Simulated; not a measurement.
Kinetic energies: the exact non-interacting value of the Kohn-Sham orbitals and orbital-free approximations, as 100 (|E| - |E exact|)/|E exact|, negative where the magnitude is too small. Species: Te+ [Kr] 4d10 5s2 5p3; Os35+ [Kr] 4d5; Yb2+ [Xe] 4f14. Calculated with a radial shooting solver on a logarithmic mesh with Libxc functionals: non-relativistic Kohn-Sham, exchange-only PBE, spin-polarised, spherical densities, point nucleus. Every spin shell is full or empty, so the densities are truly spherical. Functionals are evaluated on that one density, not self-consistently.

| functional | Te+ | Os35+ | Yb2+ |
|---|---|---|---|
| exact (hartree) | 6610.74 | 15596.7 | 13390.6 |
| Thomas-Fermi | -5.23 | -4.99 | -4.89 |
| von Weizsacker | -58.97 | -61.94 | -62.91 |
| TF + vW/9 | -0.67 | -0.76 | -0.77 |
| APBEK | +0.12 | -0.01 | -0.02 |
| Perdew 92 | -0.67 | -0.75 | -0.76 |
| Thakkar | -0.59 | -0.78 | -0.81 |
| LKT | +18.90 | +17.27 | +16.70 |
| PG1 | +14.84 | +13.52 | +13.02 |
| DePristo-Kress | -0.10 | -0.24 | -0.26 |
| Ernzerhof | -0.40 | -0.50 | -0.54 |

Cost: 3 timed runs behind this needed 0.24 to 0.42 s of wall time each, on one thread (processor not recorded).
